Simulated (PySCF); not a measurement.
PySCF was given this input:
```python
from pyscf import gto, scf, dft

mol = gto.Mole()
mol.atom = '''
    C     0.846922    1.666202   -0.087472
    C     0.098797    0.626242    0.042347
    C    -0.689093   -0.455535    0.180704
    C    -0.314503   -1.747230   -0.104834
    H     1.478742    2.032736    0.712299
    H     0.890577    2.241590   -1.004097
    H    -1.695126   -0.277397    0.547122
    H     0.671379   -1.971071   -0.469908
    H    -0.998312   -2.563934    0.030112
'''
mol.basis = '6-31g'
mol.charge = 0
mol.spin = 1
mol.verbose = 4
mol.build()

mf = dft.UKS(mol)
mf.xc = 'b3lyp'
mf.disp = 'd4'
mf.kernel()
```

Task: What dipole moment does B3LYP-D4/6-31G (PySCF) give?

Result: 0.13 D

Task: Predict the nuclear repulsion energy from B3LYP-D4/6-31G.

Result: 96.6893 Eh

Task: Give the number of basis functions at the level B3LYP-D4/6-31G.

Result: 46

Task: Give the HOMO energy at the level B3LYP-D4/6-31G.

Result: -4.92 eV

Task: What <S^2> does B3LYP-D4/6-31G give?

Result: 0.778

These values belong to the state on which the SCF converged, which isn't shown to be the lowest.
